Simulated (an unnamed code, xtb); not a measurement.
## Relative energy of two conformers of CH4AlBrSi

Structure a is `[SiH2]=[CH][AlH][Br]`, a singlet and structure b is `[SiH2]=[CH][AlH][Br]`, a singlet. Both are isolated molecules in the gas phase, relaxed with PBE0-D3(BJ)/def2-SVP.

a (Å):

```yaml
atoms:
  - { symbol: C, position_ang: [-0.7953, 0.6431, 0.7871] }
  - { symbol: Al, position_ang: [-1.3745, 2.4558, 0.7563] }
  - { symbol: Br, position_ang: [-1.8372, 3.4579, 2.7459] }
  - { symbol: Si, position_ang: [-0.6057, -0.2704, 2.2266] }
  - { symbol: H, position_ang: [-0.8813, 0.2877, 3.5744] }
  - { symbol: H, position_ang: [-0.1534, -1.6896, 2.2634] }
  - { symbol: H, position_ang: [-0.5634, 0.1301, -0.1563] }
  - { symbol: H, position_ang: [-1.5658, 3.3387, -0.5403] }
```

b (Å):

```yaml
atoms:
  - { symbol: C, position_ang: [-0.9397, -0.5944, 0.1790] }
  - { symbol: Al, position_ang: [-1.4940, -2.1052, -0.8378] }
  - { symbol: Br, position_ang: [-2.8429, -3.6714, 0.0936] }
  - { symbol: Si, position_ang: [0.0813, 0.5951, -0.5163] }
  - { symbol: H, position_ang: [-1.2580, -0.4541, 1.2199] }
  - { symbol: H, position_ang: [0.5616, 0.4867, -1.9192] }
  - { symbol: H, position_ang: [0.5800, 1.8163, 0.1753] }
  - { symbol: H, position_ang: [-1.0477, -2.3264, -2.3391] }
```

Energies in hartree; the thermal terms are from PBE0-D3(BJ)/def2-SVP harmonic frequencies (ideal gas, rigid rotor, one conformer each, 400 K, 1 atm) and include the zero-point energy:

|  | a | b |
| --- | --- | --- |
| E, CCSD(T)/def2-SVP | −3143.551722 | −3143.551887 |
| E, MP2/def2-SVP | −3143.497609 | −3143.497686 |
| E, MP2/def2-TZVPP | −3144.155874 | −3144.155704 |
| zero-point energy | 0.039817 | 0.039734 |
| H(400 K) − E | 0.051678 | 0.051695 |
| G(400 K) − E | −0.006793 | −0.007212 |

Q: Correct the CCSD(T) difference for the basis set by the MP2 change, then work out ΔE, ΔE₀, ΔH and ΔG for a → b in kJ/mol (1 Eh = 2625.50 kJ/mol) and the equilibrium ratio [b]/[a].

A: 1. Differences b − a: CCSD(T) −0.000165, MP2 in the small set −0.000077, MP2 in the large set +0.000170 Eh.
2. ΔE = −0.000165 + (+0.000170 − (−0.000077)) = +0.000082 Eh = +0.22 kJ/mol.
3. ΔE₀ = ΔE + ΔZPE = +0.000082 + (−0.000083) Eh = −0.00 kJ/mol.
4. ΔH = ΔE + (+0.000017) Eh = +0.26 kJ/mol.
5. ΔG = ΔE + (−0.000419) Eh = −0.88 kJ/mol, so ΔS = (ΔH − ΔG)/T = +2.9 J/(mol K).
6. kT = 1.2667 mEh, so K = [b]/[a] = exp(−ΔG/kT) = exp(+0.27) ≈ 1.3.

The two are too close for this level to say which is favoured. An error of 4 kJ/mol in ΔG would change K by a factor of 3.3. Mirror images and further conformers aren't counted.

Other levels gave ΔE = +1.2 (PBE0-D3(BJ)/def2-SVP); −0.2 (HF/def2-SVP); −0.2 (MP2/def2-SVP); −0.4 (CCSD(T)/def2-SVP) kJ/mol. The correlated steps freeze 20 core orbitals; the filled d shell of Br is correlated, in a basis made for valence electrons. Programs: unnamed code.

Hardware: 14 runs behind this (inputs of 8 atoms), on 2 threads of Arm Neoverse V2. The unnamed code was a development build.
